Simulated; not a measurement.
One change: `B[AsH]CO` becomes `BNCO`.

PBE0-D4/def2-TZVP geometries, multiplicity 1. Each molecule was computed in one conformer, which needn't be the lowest.

Scalar relativity is left out up to krypton.

```json
{"property": "HOMO–LUMO gap (B3LYP/def2-TZVPP) / eV", "`B[AsH]CO`": "4.92"}
{"property": "LUMO energy (ωB97M-V/def2-TZVPP) / eV", "`B[AsH]CO`": "0.20"}
{"property": "HOMO energy (ωB97M-V/def2-TZVPP) / eV", "`B[AsH]CO`": "-9.14"}
{"property": "HOMO–LUMO gap (PBE/def2-TZVPP) / eV", "`B[AsH]CO`": "3.37"}
{"property": "HOMO energy (PBE0/def2-TZVPP) / eV", "`B[AsH]CO`": "-7.03"}
{"property": "size of the dipole moment (PBE/def2-TZVPP) / D", "`B[AsH]CO`": "2.21"}
```

Give the same properties after the change, and the shifts. (Estimate.)

Computed: 
```tsv
property	`BNCO`	shift
HOMO–LUMO gap (B3LYP/def2-TZVPP) / eV	7.66	2.74
LUMO energy (ωB97M-V/def2-TZVPP) / eV	1.72	1.52
HOMO energy (ωB97M-V/def2-TZVPP) / eV	-10.62	-1.48
HOMO–LUMO gap (PBE/def2-TZVPP) / eV	5.68	2.31
HOMO energy (PBE0/def2-TZVPP) / eV	-8.22	-1.19
size of the dipole moment (PBE/def2-TZVPP) / D	0.45	-1.76
```

With PBE0 the HOMO falls by 1.19 eV and the LUMO rises by 1.66 eV, so the gap widens by about 2.85 eV. PBE moves the HOMO by -0.68 eV and ωB97M-V by -1.48 eV. Dipoles are sizes alone; their direction can turn.

B3LYP here is the variant with VWN-RPA as its local correlation; programs differ in this.

Positive LUMOs are unbound, so they and the gaps depend on the basis.

Wall times of runs on species here (10 atoms): PBE0-D4/def2-TZVPP single point (2 runs), 2.5 to 2.9 s each; B97M-V/def2-TZVPP single point (2 runs), 8.5 to 9.5 s each; wB97M-V/def2-TZVPP single point (2 runs), 9.5 to 11 s each; PBE0-D4/def2-TZVP relaxation (2 runs), 27 s each; PBE0-D4/def2-TZVP vibrational analysis (2 runs), 1.9 min each. They ran on 2 to 4 threads of Arm Neoverse V1 (where recorded). Some hosts were shared with other jobs. The program was a development build.
